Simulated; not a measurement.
The numbers below are computed, except where a source is named.
Species: Th88+. Configuration: [He] (the NIST ground configuration). Level of theory: scalar-relativistic Kohn-Sham, PBEsol, spin-polarised, spherical densities, finite nucleus; Fermi nuclear charge, rms radius 5.7848 fm (a radial shooting solver on a logarithmic mesh with Libxc functionals).

Unscreened Slater integrals over Kohn-Sham orbitals (hartree). They are taken over the spin-up orbitals. Empty in this configuration: 2s.

integral,value
"F0(1s,1s)",68.294
"F0(1s,2s)",22.801
"G0(1s,2s)",2.5233
"F0(2s,2s)",15.960

The calculation behind this took 0.04 s on one thread (processor not recorded).
